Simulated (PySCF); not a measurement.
Can point charges reproduce the dipole moment of `O=C(O)[C@@H]1CCO[Si@H]1F`?

Coordinates (GFN2-xTB, Å) and charges (e) from the PBE0/pcSseg-1 density (PySCF):

```tsv
atom	x	y	z	Mulliken	IAO	Hirshfeld	ESP-fitted
O1	1.617	-1.435	-0.509	-0.4088	-0.4784	-0.2648	-0.5361
C2	1.268	-0.880	0.501	+0.4942	+0.5286	+0.2076	+0.6952
O3	2.093	-0.726	1.551	-0.3674	-0.4887	-0.1749	-0.6409
C4	-0.064	-0.263	0.743	-0.6415	-0.4724	-0.1255	-0.2428
C5	-1.107	-0.742	-0.273	-0.1908	-0.2723	-0.0731	-0.1992
C6	-1.005	0.175	-1.494	+0.0949	-0.0530	+0.0100	+0.0338
O7	-0.766	1.504	-1.054	-0.6111	-0.6505	-0.2355	-0.4498
Si8	0.023	1.615	0.351	+1.1899	+1.4051	+0.4969	+0.8545
F9	-0.859	2.468	1.390	-0.4100	-0.5255	-0.2014	-0.3216
H10	2.958	-1.120	1.356	+0.2447	+0.3737	+0.1878	+0.4433
H11	-0.354	-0.462	1.774	+0.1817	+0.1791	+0.0522	+0.1103
H12	-0.931	-1.777	-0.566	+0.1464	+0.1599	+0.0467	+0.0951
H13	-2.101	-0.652	0.164	+0.1365	+0.1465	+0.0475	+0.1049
H14	-0.170	-0.135	-2.129	+0.1328	+0.1452	+0.0386	+0.0753
H15	-1.924	0.186	-2.083	+0.1288	+0.1531	+0.0508	+0.0983
H16	1.313	2.254	0.266	-0.1203	-0.1503	-0.0626	-0.1204
```

**Question.** Compute μ = Σ q r for each scheme (1 e·Å = 4.803 D) and compare with the dipole of the full density.

**Answer.** The full density gives (0.58, -1.40, 0.72) D, 1.68 D in size; dipole vectors point from the negative to the positive end.

| scheme | μx | μy | μz | size (D) | share of the full size (%) | angle to the full dipole (°) |
| --- | --- | --- | --- | --- | --- | --- |
| Mulliken | 0.04 | -1.14 | -0.85 | 1.42 | 85 | 65 |
| IAO | 1.48 | -1.56 | 0.44 | 2.19 | 131 | 24 |
| Hirshfeld | 0.58 | -0.58 | 0.70 | 1.08 | 64 | 24 |
| ESP-fitted | 0.57 | -1.43 | 0.68 | 1.68 | 100 | 2 |

**Question.** Which set comes closest?

**Answer.** Length of the difference vector: ESP-fitted 0.05 D, Hirshfeld 0.82 D, IAO 0.96 D, Mulliken 1.68 D. Closest: ESP-fitted. The schemes that divide the density aren't constrained to reproduce the dipole.

**Question.** What is left for the Hirshfeld atoms' own dipoles?

**Answer.** The Hirshfeld atoms' densities add up to the full density, so μ = Σ q r + Σ (atomic dipoles). The atomic dipoles sum to (0.58, -1.40, 0.72) − (0.58, -0.58, 0.70) = (0.00, -0.82, 0.02) D, 0.82 D in size.

**Question.** With the origin at the mean of the coordinates, (0.000, 0.001, -0.001) Å, which are the largest single terms, by size, of the Mulliken dipole along the direction of the full one?

**Answer.** Si8 -6.79, O7 +5.78, O3 -3.52, F9 +3.47, C2 +3.30 D; all 16 atoms together +0.60 D. The single terms depend on the origin, their sum doesn't.

**Question.** Give the size of the full dipole in other units.

**Answer.** 1.68 D = 0.661 au = 0.350 e·Å = 5.60 × 10⁻³⁰ C·m.

The structure is a single GFN2-xTB conformer in the gas phase; no vibrational or solvent corrections.

These values come from a run that also computed NMR shieldings. Hardware: one thread, Arm Neoverse V1 (aarch64), no GPU (shared host). Cost: 51 s, 0.86 GiB resident at most.
